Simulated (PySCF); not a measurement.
PySCF was given this input:
```python
from pyscf import gto, scf, dft

mol = gto.M(
    atom='''
C    -0.23157436    0.04089890   -0.00692465
Cl    1.66664859    0.12358669    0.03894807
H    -0.40947291   -0.62935918   -0.77177460
H    -0.57131393   -0.40318717    0.93741881
H    -0.45569468    1.03819647   -0.15051964
''',
    basis='def2-svp',
    spin=2,
    verbose=3,
)

mf = dft.UKS(mol)
mf.xc = 'r2scan'
mf.kernel()
g = mf.nuc_grad_method()
grad = g.kernel()
```

Question: What does this run give for the HOMO energy, nuclear repulsion energy, total energy, number of basis functions, Mulliken (on the basis functions themselves) charges in atom order, dipole moment?

Answer: 
The HOMO energy is -1.47 eV, the nuclear repulsion energy comes out as 49.6876 Eh and the total energy is -499.6419 Eh. The number of basis functions comes out as 47 and the Mulliken (on the basis functions themselves) charges in atom order comes out as C1 -0.26, Cl2 0.07, H3 0.06, H4 0.08, H5 0.05. The dipole moment is 0.34 D.

These values belong to the triplet set by `spin=2`, an excited state of chloromethane, whose ground state is a singlet. The HOMO is the highest occupied spin-up level, and the lowest empty spin-down level lies below it. The SCF solution isn't shown to be the lowest triplet.

Question: Roughly what does it cost on one core?

Answer: around 15 core-seconds (rough).
